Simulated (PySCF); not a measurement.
NMR parameters of [Nb(NH3)(CO)5]-

[Nb(NH3)(CO)5]-, [C5H3NNbO5]-, point group C1.

Geometry:
```json
{"atom": "Nb1", "x (Å)": "-0.003", "y (Å)": "-0.010", "z (Å)": "-0.184"}
{"atom": "N2", "x (Å)": "-0.019", "y (Å)": "-0.030", "z (Å)": "2.242"}
{"atom": "H3", "x (Å)": "-0.767", "y (Å)": "-0.628", "z (Å)": "2.582"}
{"atom": "H4", "x (Å)": "-0.160", "y (Å)": "0.900", "z (Å)": "2.625"}
{"atom": "H5", "x (Å)": "0.860", "y (Å)": "-0.391", "z (Å)": "2.604"}
{"atom": "C6", "x (Å)": "0.001", "y (Å)": "-0.020", "z (Å)": "-2.222"}
{"atom": "O7", "x (Å)": "0.001", "y (Å)": "-0.030", "z (Å)": "-3.390"}
{"atom": "C8", "x (Å)": "2.102", "y (Å)": "0.007", "z (Å)": "-0.286"}
{"atom": "O9", "x (Å)": "3.256", "y (Å)": "0.026", "z (Å)": "-0.431"}
{"atom": "C10", "x (Å)": "-2.109", "y (Å)": "0.013", "z (Å)": "-0.294"}
{"atom": "O11", "x (Å)": "-3.263", "y (Å)": "0.034", "z (Å)": "-0.440"}
{"atom": "C12", "x (Å)": "0.012", "y (Å)": "2.093", "z (Å)": "-0.320"}
{"atom": "O13", "x (Å)": "0.028", "y (Å)": "3.244", "z (Å)": "-0.488"}
{"atom": "C14", "x (Å)": "-0.004", "y (Å)": "-2.115", "z (Å)": "-0.304"}
{"atom": "O15", "x (Å)": "-0.006", "y (Å)": "-3.266", "z (Å)": "-0.473"}
```

Total charge -1.

GIAO calculations in PySCF on the PBE0-D3(BJ)/def2-SVP structure: isolated species, scalar relativity only through the core potential, equivalent atoms averaged; basis pcSseg-1 (def2-TZVP on Nb).

Question: Give the isotropic shieldings (ppm) with PBE0, wB97X-D.

Answer: 
| atoms | environment | PBE0 | wB97X-D |
| --- | --- | --- | --- |
| O7 | oxygen bonded to C | -85.7 | -83.9 |
| O9/O11/O13/O15 | oxygen bonded to C | -74.0 | -76.1 |
| N2 | nitrogen bonded to Nb, 3 H | 273.6 | 277.9 |
| C6 | carbon bonded to Nb, O | -49.0 | -49.8 |
| C8/C10/C12/C14 | carbon bonded to Nb, O | -38.5 | -40.4 |
| H3/H4/H5 | hydrogen on a nitrogen bonded to Nb | 30.07 | 30.36 |
| HOMO–LUMO gap (eV) | – | 3.01 | 6.03 |

Question: And the chemical shifts, against references computed in the same way?

Answer: 
| atoms | nucleus, reference | PBE0 | wB97X-D |
| --- | --- | --- | --- |
| O7 | 17O, H2O | 420.2 | 417.0 |
| O9/O11/O13/O15 | 17O, H2O | 408.5 | 409.3 |
| N2 | 15N, NH3 | -7.9 | -13.9 |
| C6 | 13C, TMS | 233.4 | 234.4 |
| C8/C10/C12/C14 | 13C, TMS | 222.9 | 225.0 |
| H3/H4/H5 | 1H, TMS | 1.19 | 1.02 |

Question: Which part of the shielding of O7 depends on the functional?

Answer: Diamagnetic: PBE0 404, wB97X-D 404 ppm; paramagnetic: PBE0 -489, wB97X-D -488 ppm.

Nb is described by an effective core potential, so it has no shielding of its own here; spin–orbit effects on the atoms bonded to it, which can be large, are absent, and the values of these neighbours are rough. Unscaled 17O shifts of doubly bonded oxygen tend to come out too high, by tens of ppm or more. Experimental scales use liquid or dissolved standards, which lie at an offset from isolated NH3 (liquid NH3: subtract about 20 ppm) and H2O (liquid H2O: subtract about 36 ppm).

Wall-clock times with 15 atoms in the input: wB97X-D/pcSseg-1 Nb:def2-TZVP NMR shielding, 85 s; PBE0/pcSseg-1 Nb:def2-TZVP NMR shielding, 92 s. They ran on one thread of AMD EPYC 7R43. Each time covers all that its run computed. The hosts were shared, so the times are rough.
